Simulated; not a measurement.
Results at the PBE0-D4/def2-TZVP geometry: LUMO energy (PBE/def2-TZVPP) -1.63 eV; LUMO energy (ωB97M-V/def2-TZVPP) 1.35 eV; HOMO–LUMO gap (ωB97M-V/def2-TZVPP) 10.56 eV.

Each molecule was computed in one conformer, which needn't be the lowest.

**Question.** Which molecule gave them?
A. `CN1COC1F`
B. `C#C[SiH2]C[SiH3]`
C. `[NH2][AlH][CH2]C=[Se]`
D. `C=C[SiH2][AsH2]`

**Answer.** D. The others give `C#C[SiH2]C[SiH3]`: -1.15, 1.56, 11.96; `CN1COC1F`: 0.23, 2.71, 12.26; `[NH2][AlH][CH2]C=[Se]`: -2.82, -0.03, 8.04.

Wall-clock time of a run on species here: PBE0-D4/def2-TZVP vibrational analysis, 6.6 min. It ran on 4 threads of Arm Neoverse N1. Shared host; development build.
